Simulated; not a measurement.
Ba+, 55 electrons, occupied as [Xe] 6s1 (the NIST ground configuration).

All-electron calculation, scalar-relativistic Kohn-Sham, PBE, spin-polarised, spherical densities, point nucleus; open shells are filled with parallel spins first (spin-orbit coupling, left out, can overturn this in heavy ions). Program: a radial shooting solver on a logarithmic mesh with Libxc functionals.

Energy parts (eV):
part                      energy
total                 -221374.79
kinetic                233707.53
electron-nucleus      -535355.13
Hartree                 85642.59
exchange-correlation    -5369.79

Orbitals (lengths in bohr, moments of r in powers of bohr; <r^-3> diverges for s and p1/2):
[
 {"orbital": "1s up", "occ.": "1", "eigenvalue (eV)": "-37266.08", "<r^-3>": "-", "<r^4>": "2.074e-06"},
 {"orbital": "1s down", "occ.": "1", "eigenvalue (eV)": "-37266.07", "<r^-3>": "-", "<r^4>": "2.074e-06"},
 {"orbital": "2s up", "occ.": "1", "eigenvalue (eV)": "-5895.075", "<r^-3>": "-", "<r^4>": "0.0003466"},
 {"orbital": "2s down", "occ.": "1", "eigenvalue (eV)": "-5895.070", "<r^-3>": "-", "<r^4>": "0.0003466"},
 {"orbital": "2p up", "occ.": "3", "eigenvalue (eV)": "-5286.590", "<r^-3>": "7026", "<r^4>": "0.0002524"},
 {"orbital": "2p down", "occ.": "3", "eigenvalue (eV)": "-5286.585", "<r^-3>": "7026", "<r^4>": "0.0002524"},
 {"orbital": "3s up", "occ.": "1", "eigenvalue (eV)": "-1248.877", "<r^-3>": "-", "<r^4>": "0.01437"},
 {"orbital": "3s down", "occ.": "1", "eigenvalue (eV)": "-1248.870", "<r^-3>": "-", "<r^4>": "0.01437"},
 {"orbital": "3p up", "occ.": "3", "eigenvalue (eV)": "-1053.831", "<r^-3>": "1382", "<r^4>": "0.01504"},
 {"orbital": "3p down", "occ.": "3", "eigenvalue (eV)": "-1053.823", "<r^-3>": "1382", "<r^4>": "0.01504"},
 {"orbital": "3d up", "occ.": "5", "eigenvalue (eV)": "-770.6405", "<r^-3>": "189.9", "<r^4>": "0.01272"},
 {"orbital": "3d down", "occ.": "5", "eigenvalue (eV)": "-770.6333", "<r^-3>": "189.9", "<r^4>": "0.01272"},
 {"orbital": "4s up", "occ.": "1", "eigenvalue (eV)": "-249.6097", "<r^-3>": "-", "<r^4>": "0.3828"},
 {"orbital": "4s down", "occ.": "1", "eigenvalue (eV)": "-249.5942", "<r^-3>": "-", "<r^4>": "0.3827"},
 {"orbital": "4p up", "occ.": "3", "eigenvalue (eV)": "-186.7051", "<r^-3>": "288.7", "<r^4>": "0.5090"},
 {"orbital": "4p down", "occ.": "3", "eigenvalue (eV)": "-186.6876", "<r^-3>": "288.7", "<r^4>": "0.5089"},
 {"orbital": "4d up", "occ.": "5", "eigenvalue (eV)": "-95.3874", "<r^-3>": "31.89", "<r^4>": "0.9124"},
 {"orbital": "4d down", "occ.": "5", "eigenvalue (eV)": "-95.3633", "<r^-3>": "31.89", "<r^4>": "0.9118"},
 {"orbital": "5s up", "occ.": "1", "eigenvalue (eV)": "-39.3547", "<r^-3>": "-", "<r^4>": "13.46"},
 {"orbital": "5s down", "occ.": "1", "eigenvalue (eV)": "-39.2726", "<r^-3>": "-", "<r^4>": "13.32"},
 {"orbital": "5p up", "occ.": "3", "eigenvalue (eV)": "-24.4014", "<r^-3>": "38.89", "<r^4>": "26.83"},
 {"orbital": "5p down", "occ.": "3", "eigenvalue (eV)": "-24.2642", "<r^-3>": "39.25", "<r^4>": "26.07"},
 {"orbital": "6s up", "occ.": "1", "eigenvalue (eV)": "-7.8658", "<r^-3>": "-", "<r^4>": "630.4"}
]

The highest occupied level is 6s up at -7.866 eV. The density falls to 0.001 e/bohr^3 at r = 4.72 bohr. Summed over all electrons, <r^2> = 65.29 bohr^2, which gives a Langevin (diamagnetic) susceptibility term of -51.7 x 10^-6 cm^3/mol.

Time and hardware: the run behind this needed 0.31 s of wall time on one thread (processor not recorded).
